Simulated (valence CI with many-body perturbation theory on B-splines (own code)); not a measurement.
# Forbidden lines of Fr53+

Level of theory: valence CI with perturbative core correlation (CI+MBPT): six valence electrons over a frozen Dirac-Fock core [Ar] 3d10, a basis of 9 s, 9 p, 8 d, 6 f, 3 g, 1 h functions for each j, with the one-electron correlation potential Σ1, the two-electron term Σ2, the three-electron term Σ3, Breit, model QED; selected CI, second order for the rest, scaled by the run's own slope (own B-spline code, finite nucleus).

No measured spectrum was set against this ion. As an estimate, large intervals hold to a few tenths of a per cent, small ones and those within an open d or f shell to about a per cent. Among the levels kept, up to 620 cm⁻¹ of a level comes from second order outside the variational space, and about a tenth of that is noise between levels of different J, which matters for small intervals.

Lines 1 to 30 of 30 in falling wavelength, among levels below 3985.9 × 10³ cm⁻¹, chosen from the decays that carry over 1 % of a level's rate. Wavelengths and rates use the calculated energies. Electric multipoles are in the length gauge with retardation, E1 and E2 with the static RPA response of the core. M1 uses the relativistic operator with retardation. S is in atomic units (e²a₀⁴ for E2 and M2, e²a₀⁶ for E3), for M1 in squared Bohr magnetons. Weak lines are less certain than strong ones. Lines between different terms over intervals too small for the method are left out, as are lines whose strength nearly cancels. The highest levels of a list are the least certain.

Levels are named by their leading jj configuration (3d3/2^4 stands for four electrons in 3d with j = 3/2), which in mixed levels can hold well under half, so a name can repeat and another be missing. Letters in brackets count levels of one name in rising energy.

```csv
λ vac (Å),Upper,Lower,Type,A (s⁻¹),S (a.u.)
3275,(4s^2 4p1/2^2 4p3/2 4d3/2) J=0,(4s^2 4p1/2^2 4p3/2 4d3/2) J=2,E2,3.01e-02,1.01e-02
1102,(4s^2 4p1/2^2 4p3/2^2) J=0,(4s^2 4p1/2^2 4p3/2^2) J=2,E2,8.08e+00,1.17e-02
282.3,(4s^2 4p1/2^2 4p3/2 4d5/2) J=4,(4s^2 4p1/2^2 4p3/2 4d3/2) J=3,M1,5.18e+05,3.89e+00
264.4,(4s^2 4p1/2 4p3/2^2 4d5/2) J=5,(4s^2 4p1/2 4p3/2^2 4d3/2) J=4,M1,5.85e+05,4.41e+00
249.1,(4s^2 4p1/2 4p3/2^2 4d5/2) J=4 [b],(4s^2 4p1/2 4p3/2^2 4d3/2) J=3 [a],M1,3.70e+05,1.91e+00
62.65,(4s^2 4p1/2 4p3/2^2 4d5/2) J=4 [a],(4s^2 4p1/2^2 4p3/2 4d5/2) J=3,M1,2.77e+07,2.27e+00
60.61,(4s^2 4p1/2^2 4p3/2 4d3/2) J=0,(4s^2 4p1/2^2 4p3/2^2) J=2,M2,2.66e+00,1.95e-09
60.41,(4s^2 4p1/2 4p3/2^2 4d5/2) J=4 [b],(4s^2 4p1/2^2 4p3/2 4d5/2) J=3,M1,6.94e+06,5.10e-01
60.41,(4s^2 4p1/2 4p3/2^2 4d5/2) J=4 [b],(4s^2 4p1/2^2 4p3/2 4d5/2) J=3,E2,3.94e+05,2.55e-03
59.83,(4s^2 4p1/2 4p3/2^2 4d5/2) J=5,(4s^2 4p1/2^2 4p3/2 4d5/2) J=3,E2,1.71e+06,1.29e-02
58.49,(4s^2 4p1/2 4p3/2^3) J=1,(4s^2 4p1/2^2 4p3/2^2) J=0,M1,3.05e+07,6.78e-01
57.46,(4s^2 4p1/2 4p3/2^2 4d5/2) J=4 [a],(4s^2 4p1/2^2 4p3/2 4d5/2) J=4,M1,6.53e+07,4.13e+00
57.46,(4s^2 4p1/2 4p3/2^2 4d5/2) J=4 [a],(4s^2 4p1/2^2 4p3/2 4d5/2) J=4,E2,1.30e+06,6.56e-03
57.02,(4s^2 4p1/2 4p3/2^3) J=2,(4s^2 4p1/2^2 4p3/2^2) J=0,E2,1.84e+06,4.95e-03
56.75,(4s^2 4p1/2 4p3/2^2 4d5/2) J=4 [b],(4s^2 4p1/2^2 4p3/2 4d5/2) J=2,E2,2.95e+06,1.40e-02
55.82,(4s^2 4p1/2 4p3/2^2 4d3/2) J=4,(4s^2 4p1/2^2 4p3/2 4d3/2) J=3,M1,1.60e+07,9.28e-01
55.82,(4s^2 4p1/2 4p3/2^2 4d3/2) J=4,(4s^2 4p1/2^2 4p3/2 4d3/2) J=3,E2,4.94e+06,2.15e-02
55.58,(4s^2 4p1/2 4p3/2^2 4d5/2) J=4 [b],(4s^2 4p1/2^2 4p3/2 4d5/2) J=4,M1,1.13e+07,6.47e-01
55.58,(4s^2 4p1/2 4p3/2^2 4d5/2) J=4 [b],(4s^2 4p1/2^2 4p3/2 4d5/2) J=4,E2,3.17e+06,1.35e-02
55.54,(4s^2 4p1/2 4p3/2^3) J=1,(4s^2 4p1/2^2 4p3/2^2) J=2,M1,8.57e+07,1.63e+00
55.54,(4s^2 4p1/2 4p3/2^3) J=1,(4s^2 4p1/2^2 4p3/2^2) J=2,E2,5.32e+06,7.53e-03
55.08,(4s^2 4p1/2 4p3/2^2 4d5/2) J=5,(4s^2 4p1/2^2 4p3/2 4d5/2) J=4,M1,1.68e+07,1.14e+00
55.08,(4s^2 4p1/2 4p3/2^2 4d5/2) J=5,(4s^2 4p1/2^2 4p3/2 4d5/2) J=4,E2,4.70e+06,2.34e-02
54.56,(4s^2 4p1/2 4p3/2^2 4d3/2) J=4,(4s^2 4p1/2^2 4p3/2 4d3/2) J=2,E2,2.26e+06,8.77e-03
54.47,(4s^2 4p3/2^4) J=0,(4s^2 4p1/2 4p3/2^3) J=2,E2,2.37e+07,1.01e-02
54.21,(4s^2 4p1/2 4p3/2^3) J=2,(4s^2 4p1/2^2 4p3/2^2) J=2,M1,5.25e+07,1.55e+00
54.21,(4s^2 4p1/2 4p3/2^3) J=2,(4s^2 4p1/2^2 4p3/2^2) J=2,E2,7.99e+06,1.67e-02
53.19,(4s^2 4p3/2^4) J=0,(4s^2 4p1/2 4p3/2^3) J=1,M1,2.21e+08,1.23e+00
51.84,(4s^2 4p1/2 4p3/2^2 4d5/2) J=3 [b],(4s^2 4p1/2^2 4p3/2 4d5/2) J=4,M1,4.68e+07,1.69e+00
49.62,(4s^2 4p1/2^2 4p3/2 4d5/2) J=4,(4s^2 4p1/2^2 4p3/2^2) J=2,M2,2.49e+04,6.01e-05
```

Timing: the run behind this took 14 min on one thread of Intel Xeon at 2.3 GHz. The host was shared, so the time is rough.
